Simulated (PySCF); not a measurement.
Several orderings of computed values.

Species are written as SMILES; each is one conformer at its optimised geometry, gas phase, non-relativistic unless stated. Electronic properties by PySCF.

Dipoles, sizes and rotational constants follow the conformer. The torsions of the flexible species, by atom-mapped SMILES:
- `[F:1][C:2]([F:3])([F:4])[CH2:5][CH2:6][P:7]1[CH2:8][CH2:9][CH2:10]1`: F1–C2–C5–C6 180°, C2–C5–C6–P7 180°, C5–C6–P7–C8 -166°
- `[CH3:1][C:2]#[C:3][CH2:4][CH2:5][SiH2:6][O:7][CH2:8][CH3:9]`: C3–C4–C5–Si6 179°, C4–C5–Si6–O7 -178°, C5–Si6–O7–C8 180°, Si6–O7–C8–C9 -73°
- `[Cl:1][C:2]1=[CH:3][Si@@H:4]([CH:5]2[CH2:6][CH2:7]2)[CH:8]=[CH:9][SiH2:10]1`: C3–Si4–C5–C6 -83°
- `[CH3:1][CH2:2][n:3]1[n:4][c:5]([CH3:6])[c:7]([Cl:8])[n:9]1`: C1–C2–N3–N4 89°
- `[CH2:1]=[CH:2][C@:3]([CH2:4][CH3:5])([C:6](=[O:7])[Cl:8])[CH:9]([F:10])[F:11]`: C1–C2–C3–C4 2°, C2–C3–C4–C5 -179°, C2–C3–C6–O7 -129°, C2–C3–C9–F10 47°
- `[CH3:1][CH2:2][O:3][CH2:4][CH2:5][CH2:6][SiH3:7]`: C1–C2–O3–C4 180°, C2–O3–C4–C5 -179°, O3–C4–C5–C6 60°, C4–C5–C6–Si7 62°
- `[CH3:1][CH2:2][Si@H:3]([CH2:4][F:5])[CH2:6][SiH2:7][SiH3:8]`: C1–C2–Si3–C4 178°, C2–Si3–C4–F5 -72°, C2–Si3–C6–Si7 169°, Si3–C6–Si7–Si8 174°
- `[CH3:1][CH2:2][P:3]1[CH2:4][CH:5]([C:6]([F:7])([F:8])[F:9])[CH2:10]1`: C1–C2–P3–C4 -86°, C4–C5–C6–F7 -175°
- `[H]/[C:1]=[C:2]1\[CH:3]=[CH:4][C:5]([CH2:6][C:7]#[N:8])=[CH:9]1`: C4–C5–C6–C7 66°
- `[SiH3:1][CH2:2]/[P:3]=[P:4]/[CH:5]1[CH2:6][CH2:7][CH2:8]1`: Si1–C2–P3–P4 89°, P3–P4–C5–C6 116°

The conformers of `CO[C@@H]1C=C(F)[C@H](C)S1(=O)=O` and `[H]/N=C\[C@@]12CC[C@@H](C[C@H]1F)C2` aren't listed.

Question: Rank by HOMO–LUMO gap, highest first (PBE0/pcSseg-1 at GFN2-xTB geometries).
A. `CC#CCC[SiH2]OCC`
B. `ClC(=O)[C@@](C(F)F)(CC)C=C`
C. `[H]/N=C\[C@@]12CC[C@@H](C[C@H]1F)C2`
D. `CO[C@@H]1C=C(F)[C@H](C)S1(=O)=O`
E. `[Si@H]1(C=C(Cl)[SiH2]C=C1)C1CC1`
F. `FC(F)(F)CCP1CCC1`
G. `CCN1N=C(C)C(Cl)=N1`

Answer: A (7.77 eV), C (7.27 eV), F (7.11 eV), G (6.99 eV), D (6.85 eV), B (6.59 eV), E (6.49 eV).

Q: By how much do the two ends of that ranking differ?

A: By 1.28 eV, between `CC#CCC[SiH2]OCC` and `ClC1=C[Si@@H](C2CC2)C=C[SiH2]1`.

Question: Rank by HOMO energy, lowest first (PBE0/pcSseg-1 at GFN2-xTB geometries).
A. `CC#CCC[SiH2]OCC`
B. `[H]/N=C\[C@@]12CC[C@@H](C[C@H]1F)C2`
C. `CO[C@@H]1C=C(F)[C@H](C)S1(=O)=O`
D. `CCOCCC[SiH3]`
E. `CC[Si@H](CF)C[SiH2][SiH3]`
F. `C=C[C@](CC)(C(=O)Cl)C(F)F`
G. `FC(F)(F)CCP1CCC1`

Answer: F (-8.06 eV), E (-7.94 eV), C (-7.58 eV), D (-7.39 eV), B (-7.21 eV), A (-7.07 eV), G (-6.76 eV).

Question: Rank by smallest rotational constant, highest first (GFN2-xTB).
A. `C(COCC)C[SiH3]`
B. `CCP1CC(C(F)(F)F)C1`
C. `CC#CCC[SiH2]OCC`
D. `[H]/[C]=C1\C=CC(CC#N)=C1` [radical]
E. `FC(F)(F)CCP1CCC1`

Answer: D (0.901 GHz), A (0.843 GHz), B (0.632 GHz), E (0.486 GHz), C (0.359 GHz).

Q: Give the two extremes of that set in cm⁻¹.

A: `CC#CCC[SiH2]OCC`: 0.0120 cm⁻¹; `[H]/[C]=C1\C=CC(CC#N)=C1` [doublet state]: 0.0300 cm⁻¹.

Question: Rank by dipole moment, highest first (PBE0/pcSseg-1 at GFN2-xTB geometries).
A. `CC[C@@](C(F)F)(C=C)C(Cl)=O`
B. `[SiH3]C/P=P/C1CCC1`
C. `FC(F)(F)CCP1CCC1`
D. `CC[Si@H](CF)C[SiH2][SiH3]`
E. `CC#CCC[SiH2]OCC`
F. `n1c(Cl)c(C)nn1CC`
G. `CCP1CC(C(F)(F)F)C1`

Answer: A (2.74 D), C (2.40 D), F (1.81 D), D (1.66 D), G (1.26 D), E (0.74 D), B (0.30 D).

Cost: 12 timed runs behind this (inputs of 15 to 23 atoms) took 39 s to 3 min of wall time each (median 64 s), on one thread of various AMD EPYC, Arm Neoverse and Intel Xeon processors (where recorded). Some hosts were shared, so the times are rough.
